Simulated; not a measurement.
A nudged elastic band was laid between two geometries of GeH4N (6 atoms, charge -1, multiplicity 1).

These are results of RKS PBE-D4/def2-mTZVP, not measurements.

```
movable images  : 5
climbing image  : yes
spring          : 5.0 eV/Å²
optimiser       : quadratic models (default)
start path      : IDPP
force threshold : 0.05 eV/Å
iteration limit : 60
end points      : relaxed
```

First end point:

```xyz
6
Properties=species:S:1:pos:R:3
N 0.435 -1.381 0.497
Ge -0.184 0.173 -0.176
H 1.204 -1.129 1.151
H -1.364 -0.130 -1.186
H 0.760 1.157 -1.060
H -0.851 1.310 0.775
```

Last end point:

```xyz
6
Properties=species:S:1:pos:R:3
N 0.540 -0.934 1.086
Ge -0.166 0.246 -0.079
H 1.090 -1.611 0.517
H -1.210 -0.215 -1.237
H 0.769 1.201 -1.003
H -1.023 1.313 0.716
```

Question: What changes between the two ends?

Answer: No bond is made or broken. The dihedral H3–N1–Ge2–H5 goes from 62 to -62°. The two ends are copies of one structure, up to a mirror image or an exchange of like atoms.

Question: Give the energies along the band, and the barrier.

Answer: It converged. The highest image is number 3 of 0 to 6, 0.059 eV above the ends, which have the same energy within 2 meV. A vibrational analysis at the climbing image gives one clearly imaginary mode, 299i cm⁻¹: a first-order saddle point. Limits of this set-up: an anion without diffuse functions, the dipole of an ion depends on the origin.

```csv
image,path coordinate (Å),energy (eV),dihedral H3–N1–Ge2–H5 (°)
0,0.00,0.000,62
1,0.24,0.012,43
2,0.48,0.042,22
3,0.72,0.059,0
4,0.96,0.042,-22
5,1.19,0.012,-43
6,1.43,0.000,-62
```

Question: What is the geometry of the highest image?

Answer: 
```xyz
6
Properties=species:S:1:pos:R:3
N 0.319 -1.229 0.869
Ge -0.214 0.187 -0.111
H 1.351 -1.261 0.760
H -1.285 -0.109 -1.278
H 0.863 1.079 -0.910
H -1.034 1.333 0.669
```

Question: What are the harmonic wavenumbers there?

Answer: 299i, 516, 595, 712, 819, 853, 898, 965, 1708, 1760, 1802, 3259 cm⁻¹.

Run time: 44 s on 1 thread of Arm Neoverse V1, on a shared host, peak memory 0.11 GiB.
